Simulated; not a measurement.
Results of a calculation; reference values are marked as such.
A nucleus of charge 107.5 with 106 electrons, 106 electrons, occupied as [Rn] 5f14 6d4 7s2. Level of theory: scalar-relativistic Kohn-Sham, LDA (Slater exchange, Perdew-Wang correlation), spin-unpolarised, spherical densities, point nucleus (a radial shooting solver on a logarithmic mesh with Libxc functionals).

Unscreened Slater integrals over Kohn-Sham orbitals (hartree).

| integral | value |
|---|---|
| F0(6d,6d) | 0.46543 |
| F2(6d,6d) | 0.24644 |
| F4(6d,6d) | 0.16409 |
| F0(6d,7s) | 0.39157 |
| G2(6d,7s) | 0.14614 |
| F0(6d,5f) | 0.58505 |
| F2(6d,5f) | 0.17081 |
| F4(6d,5f) | 0.084780 |
| G1(6d,5f) | 0.064783 |
| G3(6d,5f) | 0.055459 |
| G5(6d,5f) | 0.043904 |
| F0(6d,6p) | 0.54181 |
| F2(6d,6p) | 0.25949 |
| G1(6d,6p) | 0.28580 |
| G3(6d,6p) | 0.17945 |
| F0(7s,7s) | 0.35266 |
| F0(7s,5f) | 0.44780 |
| G3(7s,5f) | 0.020906 |
| F0(7s,6p) | 0.42630 |
| G1(7s,6p) | 0.050489 |
| F0(5f,5f) | 1.1102 |
| F2(5f,5f) | 0.56147 |
| F4(5f,5f) | 0.37204 |
| F6(5f,5f) | 0.27549 |
| F0(5f,6p) | 0.80550 |
| F2(5f,6p) | 0.33088 |
| G2(5f,6p) | 0.17419 |
| G4(5f,6p) | 0.13558 |
| F0(6p,6p) | 0.69016 |
| F2(6p,6p) | 0.37813 |

Derived for the open shells (J is the average intra-shell exchange parameter used in DFT+U). 6d: Racah B = F2/49 - 5 F4/441 = 0.003169 hartree, C = 35 F4/441 = 0.01302 hartree, C/B = 4.11, F4/F2 = 0.666, J = (F2 + F4)/14 = 0.02932 hartree.

Time and hardware: the calculation behind this took 0.29 s (wall time) on one thread (processor not recorded).
